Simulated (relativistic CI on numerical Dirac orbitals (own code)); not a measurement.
Fl⁵⁰⁺: q coefficients and field-shift factors

These numbers are calculated, not measured: Dirac-Coulomb-Breit CI, KLI orbitals optimised for each configuration, derivatives by finite differences, unscaled Slater integrals, QED left out (own radial code, finite nucleus).

CI space (outside the closed core [Kr] 4d10 4f14): 5s2 5p2, 5s2 5p 5d, 5s 5p3, 5s2 5d2, 5p4, 5s2 5p 5f, 5s 5p2 5d, 5s2 5f2. Levels of other configurations are missing.

With x = (α/α₀)² − 1 an excitation energy changes as ω = ω₀ + qx; K = 2q/ω₀ is the relative enhancement. Terms are leading LS components, so labels can repeat. The field-shift factor is F = δν/δ⟨r²⟩ for the transition from the lowest level.

Lowest level 5s2 5p2 3P_0.

```tsv
Level	ω₀ (cm⁻¹)	q (cm⁻¹)	F (GHz/fm²)
5s2 5p2 3P_1	2435796	4.482e+06	-10400
5s2 5p2 1D_2	2464944	4.468e+06	-10300
5s 5p3 3P°_2	3399616	4.695e+06	-42500
5s 5p3 1P°_1	3509094	4.656e+06	-41500
5s2 5p 5d 3F°_2	3873286	4.577e+06	-9990
5s2 5p 5d 3D°_1	4002224	4.52e+06	-10700
5s2 5p 5d 3P°_2	4353093	5.001e+06	-10100
5s2 5p 5d 3F°_3	4358956	4.999e+06	-9800
5s 5p2 5d 3D_1	4835725	4.807e+06	-42600
5s 5p2 5d 3D_2	4864448	4.811e+06	-42400
5s2 5p2 3P_2	4925702	8.941e+06	-20900
5s2 5p2 1S_0	4994488	8.956e+06	-20800
5s 5p2 5d 3D_3	5295703	5.233e+06	-42100
5s 5p2 5d 3F_2	5351835	5.21e+06	-42300
5s 5p3 3D°_2	5792361	9.146e+06	-52700
5s 5p3 3D°_3	5868968	9.15e+06	-52500
5s 5p3 3P°_0	5907051	9.127e+06	-52000
5s 5p3 3S°_1	5976228	9.134e+06	-52100
5s 5p3 1D°_2	5979190	9.1e+06	-51300
5s 5p3 3P°_1	5986751	9.115e+06	-52400
5s2 5p 5f 3G_3	6070396	5.022e+06	-9680
5s2 5p 5f 3F_2	6118333	5.015e+06	-9710
5s2 5p 5f 3D_3	6217999	5.122e+06	-9800
```

At this charge energies of transitions that change n are usually good to better than 1 %, and those within a shell (Δn = 0) to a few per cent.

**Question.** Which transition from the lowest level has the largest |K|?

**Answer.** 5s2 5p2 3P_1 at 2435796 cm⁻¹, K = 3.68.
